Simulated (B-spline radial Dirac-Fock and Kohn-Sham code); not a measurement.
# Scattering functions of Es⁵⁰⁺

System: the Es⁵⁰⁺ ion, [Kr] 4d10 4f3.

The run's input, task.json:

```json
{"items": [{
  "Z": 99,
  "q": 50,
  "cfg": [[1, 0, 2], [2, 0, 2], [2, 1, 6], [3, 0, 2], [3, 1, 6], [3, 2, 10], [4, 0, 2], [4, 1, 6], [4, 2, 10], [4, 3, 3]],
  "A": 252,
  "rrms": 5.8505,
  "do": ["scatter"],
  "s": [0.0, 0.06, 0.07, 0.08, 0.1, 0.12, 0.15, 0.18, 0.21, 0.25, 0.3, 0.36, 0.44, 0.52, 0.63, 0.75, 0.9, 1.08, 1.3, 1.56, 1.87, 2.24, 2.69],
  "pz": [0, 0.1, 0.2, 0.3, 0.4, 0.5, 0.6, 0.8, 1.0, 1.2, 1.4, 1.6, 1.8, 2.0, 2.5, 3.0, 4.0, 5.0, 7.0, 10.0, 15.0, 20.0, 30.0, 40.0, 60.0, 100.0],
  "hv_scatter": [2000, 5000, 10000, 30000, 50000, 100000, 200000, 1000000]
}]}
```

Launch: `python xray_run.py task.json out`

The computed values come from an atomic code on a B-spline grid: Dirac-Fock orbitals of the configuration average with a finite nucleus. f₀ is the Fourier transform of the spherical electron density, S the Waller-Hartree incoherent function, and s = sin θ/λ. The electron scattering factor follows from the Mott-Bethe formula f_e = 0.023934 Å⁻¹·(Z − f₀)/s².

| s (Å⁻¹) | f₀ | S | f_e (Å) |
| --- | --- | --- | --- |
| 0 | 49.000 | 0.000 | – |
| 0.06 | 48.938 | 0.048 | 332.826 |
| 0.07 | 48.916 | 0.065 | 244.633 |
| 0.08 | 48.891 | 0.085 | 187.393 |
| 0.1 | 48.829 | 0.133 | 120.078 |
| 0.12 | 48.755 | 0.191 | 83.512 |
| 0.15 | 48.617 | 0.297 | 53.594 |
| 0.18 | 48.451 | 0.426 | 37.341 |
| 0.21 | 48.254 | 0.577 | 27.541 |
| 0.25 | 47.948 | 0.811 | 19.550 |
| 0.3 | 47.497 | 1.156 | 13.696 |
| 0.36 | 46.857 | 1.638 | 9.629 |
| 0.44 | 45.852 | 2.388 | 6.570 |
| 0.52 | 44.689 | 3.240 | 4.807 |
| 0.63 | 42.873 | 4.542 | 3.385 |
| 0.75 | 40.670 | 6.078 | 2.482 |
| 0.9 | 37.710 | 8.076 | 1.811 |
| 1.08 | 34.058 | 10.470 | 1.333 |
| 1.3 | 29.760 | 13.262 | 0.981 |
| 1.56 | 25.291 | 16.296 | 0.725 |
| 1.87 | 21.111 | 19.560 | 0.533 |
| 2.24 | 17.678 | 23.026 | 0.388 |
| 2.69 | 15.056 | 26.625 | 0.278 |

f₀ starts at the number of electrons, 49, and has fallen to half at s ≈ 1.62 Å⁻¹. The sum of ⟨r²⟩ over the electrons is 2.321 bohr². For an ion f_e diverges as s goes to zero, because of the net charge.
